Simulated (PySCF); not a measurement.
Cost against size for one kind of job: PySCF, GIAO PBE0/pcSseg-1 NMR shielding, non-relativistic, gas phase; work: shieldings, ring-centre shieldings, charges and field gradients. Hardware: one thread, Arm Neoverse N1 (aarch64), on a shared host. Times come from a shared host and carry two figures at best.

| species (SMILES) | atoms | electrons | basis functions | SCF cycles | wall time |
| --- | --- | --- | --- | --- | --- |
| [SiH3][C@@H]1C=C(Cl)C1 | 13 | 62 | 151 | 13 | 30 s |
| FC[C@H]1C/C1=C/Cl | 13 | 62 | 156 | 14 | 31 s |
| COC1=C(F)CPC1 | 16 | 70 | 183 | 14 | 47 s |
| Bc1cc([SiH3])oc1B | 16 | 64 | 183 | 14 | ? |
| CS[C@@H]1CC[C@H]1BF | 18 | 70 | 193 | 12 | ? |
| O=C([SiH]1N[SiH2]N1)C(F)(F)F | 15 | 94 | 209 | 14 | 81 s |
| C[P@]1(=S)CC=C([SiH3])C1 | 19 | 86 | 212 | 14 | ? |
| C[C@@H]1CC(OC(F)F)=C(Cl)S1 | 18 | 102 | 236 | 14 | 87 s |

Task: Estimate the withheld figures.

Result: `Bc1cc([SiH3])oc1B`: 54 s; `CS[C@@H]1CC[C@H]1BF`: 51 s; `C[P@]1(=S)CC=C([SiH3])C1`: 75 s.
